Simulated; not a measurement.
Reaction (hydrogenolysis of a Ga–C bond): `S[CH2][GaH2]` + H₂ → `[GaH3]` + CH₃SH

Calculated with an electronic-structure code (gas phase, PBE0-D4/def2-TZVP geometries, no zero-point term in ΔE). CCSD(T)/CBS is the MP2 limit (def2-TZVPP, def2-QZVPP) plus CCSD(T) − MP2 in def2-TZVPP, frozen cores. This one scheme is used for every species. For Ga outer-core shells are correlated without core-valence functions, which leaves a few kJ/mol of doubt a bond. Scalar relativity is left out up to krypton. One conformer a species, not always the lowest. Close contacts that the SMILES don't draw, and that count in the energies: Ga···S 2.62 Å in `S[CH2][GaH2]`.

```json
{"species": "`S[CH2][GaH2]`", "CCSD(T)/CBS(def2) energy (Eh)": "-2362.75499"}
{"species": "H₂", "CCSD(T)/CBS(def2) energy (Eh)": "-1.17544"}
{"species": "`[GaH3]`", "CCSD(T)/CBS(def2) energy (Eh)": "-1925.70545"}
{"species": "CH₃SH", "CCSD(T)/CBS(def2) energy (Eh)": "-438.22835"}
```

(1) Work out ΔE.

Largest T1 diagnostic among the species: 0.013.

## Answers

(1) ΔE = (-1925.70545) + (-438.22835) − (-2362.75499) − (-1.17544) = -0.00337 Eh = -8.8 kJ/mol.

From r2SCAN to r2SCAN0 (25 % exact exchange), in def2-TZVPP and without D4, ΔE moves by −7.2 kJ/mol. At CCSD(T), def2-SVP lies −17.9 kJ/mol from the extrapolated value and def2-TZVPP −5.6 kJ/mol. In def2-TZVPP, CCSD(T) changes the Hartree–Fock value by +47.1 kJ/mol (the triples alone add +8.9 kJ/mol) and MP2 changes it by +55.8 kJ/mol.

Wall-clock times of runs on species here (2 to 8 atoms): CCSD(T)/def2-SVP single point (4 runs), 0.1 to 3.2 s each on 2 to 4 threads; CCSD(T)/def2-TZVPP single point (4 runs), 0.1 to 63 s each on 2 to 4 threads; PBE0-D4/def2-TZVP vibrational analysis (4 runs), 0.15 to 93 s each on 2 to 4 threads; MP2/def2-QZVPP single point, 20 s on 2 threads. They ran on Arm Neoverse V2 or Intel Xeon 6975P-C (where recorded). Some hosts were shared, and the program was a development build.
